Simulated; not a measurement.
Species: the seaborgium ion Sg2+. Configuration: [Rn] 5f14 6d3 7s1 (the NIST ground configuration). Method: Dirac Kohn-Sham, Wu-Cohen GGA, spin-unpolarised, spherical densities, point nucleus; open shells fill j = l - 1/2 first; computed with a radial shooting solver on a logarithmic mesh with Libxc functionals.

Normalised radial functions P(r) = r R(r) (large component), r in bohr:

| r | 6p1/2 | 7s1/2 | 6d5/2 |
|---|---|---|---|
| 0.0006479 | 0.0214 | 0.0351 | 0.0000 |
| 0.00103 | 0.0301 | 0.0445 | 0.0000 |
| 0.001639 | 0.0432 | 0.0542 | 0.0000 |
| 0.002627 | 0.0634 | 0.0621 | 0.0001 |
| 0.004179 | 0.0938 | 0.0627 | 0.0005 |
| 0.006646 | 0.1373 | 0.0481 | 0.0018 |
| 0.01057 | 0.1900 | 0.0097 | 0.0060 |
| 0.01681 | 0.2255 | -0.0493 | 0.0185 |
| 0.02695 | 0.1735 | -0.0914 | 0.0511 |
| 0.04286 | -0.0391 | -0.0402 | 0.1120 |
| 0.06817 | -0.2904 | 0.0968 | 0.1671 |
| 0.1084 | -0.1279 | 0.0819 | 0.0903 |
| 0.1738 | 0.3935 | -0.1538 | -0.1621 |
| 0.2764 | 0.0174 | -0.0059 | -0.1613 |
| 0.4396 | -0.6004 | 0.2312 | 0.2607 |
| 0.6992 | 0.4125 | -0.2449 | 0.2005 |
| 1.121 | 1.0973 | -0.2000 | -0.4670 |
| 1.783 | 0.5083 | 0.5397 | -0.7627 |
| 2.836 | 0.0707 | 0.6708 | -0.5003 |
| 4.51 | 0.0020 | 0.2317 | -0.1424 |
| 7.23 | 0.0000 | 0.0183 | -0.0116 |

6p1/2: eigenvalue -77.527 eV, 4 radial nodes at r = 0.0401, 0.121, 0.279, 0.609 bohr, <r> = 1.18 bohr, 90 % of the charge inside 1.69 bohr. 7s1/2: eigenvalue -21.613 eV, 6 radial nodes at r = 0.0115, 0.0496, 0.129, 0.278, 0.573, 1.28 bohr, <r> = 2.66 bohr, 90 % of the charge inside 3.80 bohr. 6d5/2 (empty): eigenvalue -19.111 eV, 3 radial nodes at r = 0.130, 0.336, 0.817 bohr, <r> = 2.13 bohr, 90 % of the charge inside 3.20 bohr.

The run behind this took 0.23 s (wall time) on one thread (processor not recorded).
